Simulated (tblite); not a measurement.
Record of a relaxation.

PF2Br.
Numbering: `[F:1][P:2]([F:3])[Br:4]`

Computed with GFN2-xTB (tblite), gas phase: L-BFGS steps from a force-field or distance-geometry start until the largest atomic force falls under 0.01 eV/Å.

Step 0: E = -440.2009 eV, largest atomic force 1.904 eV/Å
```
atom  x, y, z in Å  |  force x, y, z in eV/Å
F1     -0.806    1.160   -0.189   -0.604   0.856  -0.838
P2     -0.182   -0.001    0.645    0.875  -0.185   1.681
F3     -0.811   -1.159   -0.204   -0.498  -0.666  -0.715
Br4     1.809    0.005   -0.275    0.227  -0.004  -0.128
```

Step 1: E = -440.2550 eV, largest atomic force 0.301 eV/Å
```
atom  x, y, z in Å  |  force x, y, z in eV/Å
F1     -0.814    1.172   -0.201   -0.141   0.094  -0.128
P2     -0.170   -0.003    0.669    0.115  -0.019   0.277
F3     -0.818   -1.169   -0.214   -0.114  -0.068  -0.116
Br4     1.812    0.005   -0.277    0.140  -0.007  -0.034
```

Step 2: E = -440.2569 eV, largest atomic force 0.099 eV/Å
```
atom  x, y, z in Å  |  force x, y, z in eV/Å
F1     -0.817    1.174   -0.203   -0.062  -0.021  -0.010
P2     -0.168   -0.004    0.674    0.008   0.000   0.026
F3     -0.820   -1.170   -0.216   -0.045   0.029  -0.010
Br4     1.815    0.005   -0.278    0.099  -0.007  -0.006
```

Step 3: E = -440.2572 eV, largest atomic force 0.075 eV/Å
```
atom  x, y, z in Å  |  force x, y, z in eV/Å
F1     -0.818    1.174   -0.204   -0.042  -0.041   0.015
P2     -0.167   -0.004    0.675   -0.004   0.005  -0.029
F3     -0.821   -1.170   -0.216   -0.029   0.043   0.011
Br4     1.817    0.004   -0.278    0.075  -0.007   0.004
```

Step 4: E = -440.2577 eV, largest atomic force 0.079 eV/Å
```
atom  x, y, z in Å  |  force x, y, z in eV/Å
F1     -0.821    1.172   -0.204   -0.016  -0.051   0.033
P2     -0.167   -0.004    0.676    0.000   0.010  -0.078
F3     -0.823   -1.168   -0.217   -0.009   0.046   0.026
Br4     1.821    0.004   -0.278    0.026  -0.006   0.018
```

Step 5: E = -440.2579 eV, largest atomic force 0.072 eV/Å
```
atom  x, y, z in Å  |  force x, y, z in eV/Å
F1     -0.824    1.171   -0.204   -0.004  -0.034   0.027
P2     -0.166   -0.003    0.675    0.016   0.009  -0.070
F3     -0.825   -1.166   -0.217   -0.001   0.029   0.020
Br4     1.825    0.004   -0.278   -0.011  -0.004   0.023
```

Step 6: E = -440.2581 eV, largest atomic force 0.040 eV/Å
```
atom  x, y, z in Å  |  force x, y, z in eV/Å
F1     -0.826    1.169   -0.203   -0.004  -0.010   0.008
P2     -0.165   -0.003    0.674    0.026   0.004  -0.030
F3     -0.827   -1.165   -0.216   -0.001   0.008   0.005
Br4     1.828    0.003   -0.277   -0.021  -0.002   0.017
```

Step 7: E = -440.2581 eV, largest atomic force 0.020 eV/Å
```
atom  x, y, z in Å  |  force x, y, z in eV/Å
F1     -0.826    1.169   -0.203   -0.005   0.002  -0.002
P2     -0.165   -0.003    0.673    0.020   0.001  -0.003
F3     -0.827   -1.164   -0.216   -0.002  -0.001  -0.003
Br4     1.828    0.003   -0.277   -0.013  -0.002   0.008
```

Step 8: E = -440.2581 eV, largest atomic force 0.011 eV/Å
```
atom  x, y, z in Å  |  force x, y, z in eV/Å
F1     -0.826    1.169   -0.203   -0.004   0.003  -0.004
P2     -0.164   -0.003    0.673    0.009   0.000   0.006
F3     -0.827   -1.164   -0.216   -0.001  -0.002  -0.004
Br4     1.828    0.003   -0.277   -0.004  -0.002   0.002
```

Step 9: E = -440.2581 eV, largest atomic force 0.004 eV/Å
```
atom  x, y, z in Å  |  force x, y, z in eV/Å
F1     -0.826    1.169   -0.203   -0.002   0.001  -0.001
P2     -0.164   -0.003    0.673    0.002   0.000   0.004
F3     -0.827   -1.164   -0.216    0.001   0.000  -0.002
Br4     1.827    0.003   -0.276    0.000  -0.001   0.000
```

**Question.** Summarise the path.

**Answer.** The energy falls by 0.0573 eV from step 0 to step 9; nine tenths of that is first reached at step 1. It never rises by more than 0.2 meV. The largest force goes from 1.904 to 0.004 eV/Å. Among the bonds F1–P2 changes most, from 1.559 to 1.606 Å; the atoms move by 0.025 Å rms after alignment.

**Question.** Follow the energy, the force and the coordinates that change most from start to end.

**Answer.** 
```csv
step,E above end (eV),largest force (eV/Å),F1–P2 (Å),P2–F3 (Å),P2–Br4 (Å)
0,0.0573,1.904,1.559,1.568,2.194
1,0.0031,0.301,1.598,1.600,2.196
2,0.0012,0.099,1.605,1.606,2.199
3,0.0009,0.075,1.607,1.607,2.201
4,0.0005,0.079,1.608,1.607,2.205
5,0.0002,0.072,1.607,1.607,2.208
6,0.0000,0.040,1.606,1.606,2.208
7,0.0000,0.020,1.605,1.605,2.207
8,0.0000,0.011,1.605,1.605,2.206
9,0.0000,0.004,1.606,1.606,2.206
```
